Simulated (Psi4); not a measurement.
Li, charge -1, singlet (a gas-phase anion, which may not be bound at this level).

Psi4 was given this input:
```
memory 2 GB

molecule mol {
-1 1
Li    0.000000    0.000000    0.000000
}

set {
  basis def2-svp
  reference rhf
}

energy('scf')
print_variables()
```

### Question
What does this run give for the total energy, number of basis functions?

### Answer

The total energy is -7.4171 Eh and the number of basis functions is 9.

A gas-phase anion may not be bound at this level; its values then depend on the basis.
